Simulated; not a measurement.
Values are calculated unless marked as measured or tabulated.
The germanium ion Ge2+, 30 electrons, occupied as [Ar] 3d9.75 4s2 4f0.25 (fractional occupations, a model configuration). Code: a radial shooting solver on a logarithmic mesh with Libxc functionals. Model: scalar-relativistic Kohn-Sham, RPBE, spin-unpolarised, spherical densities, point nucleus.

Unscreened Slater integrals over Kohn-Sham orbitals (hartree).

\begin{tabular}{lr}
integral & value \\ \hline
F0(4f,4f) & 0.13653 \\
F2(4f,4f) & 0.074330 \\
F4(4f,4f) & 0.049082 \\
F6(4f,4f) & 0.036113 \\
F0(4f,4s) & 0.17215 \\
G3(4f,4s) & 0.0076779 \\
F0(4f,3d) & 0.17292 \\
F2(4f,3d) & 0.0055720 \\
F4(4f,3d) & 0.00082674 \\
G1(4f,3d) & 0.00053038 \\
G3(4f,3d) & 0.00029593 \\
G5(4f,3d) & 0.00020074 \\
F0(4f,3p) & 0.17293 \\
F2(4f,3p) & 0.0041870 \\
G2(4f,3p) & 0.00012025 \\
G4(4f,3p) & 7.6533e-05 \\
F0(4s,4s) & 0.47281 \\
F0(4s,3d) & 0.59921 \\
G2(4s,3d) & 0.059793 \\
F0(4s,3p) & 0.60622 \\
G1(4s,3p) & 0.039251 \\
F0(3d,3d) & 1.2813 \\
F2(3d,3d) & 0.59936 \\
F4(3d,3d) & 0.37419 \\
F0(3d,3p) & 1.3335 \\
F2(3d,3p) & 0.63365 \\
G1(3d,3p) & 0.77641 \\
G3(3d,3p) & 0.47520 \\
F0(3p,3p) & 1.4011 \\
F2(3p,3p) & 0.70072 \\
\end{tabular}

Derived for the open shells (J is the average intra-shell exchange parameter used in DFT+U). 3d: Racah B = F2/49 - 5 F4/441 = 0.007989 hartree, C = 35 F4/441 = 0.02970 hartree, C/B = 3.72, F4/F2 = 0.624, J = (F2 + F4)/14 = 0.06954 hartree. 4f: F4/F2 = 0.660, F6/F2 = 0.486, J = (286 F2 + 195 F4 + 250 F6)/6435 = 0.006194 hartree.

Timing: the run behind this needed 0.09 s on one thread (processor not recorded).
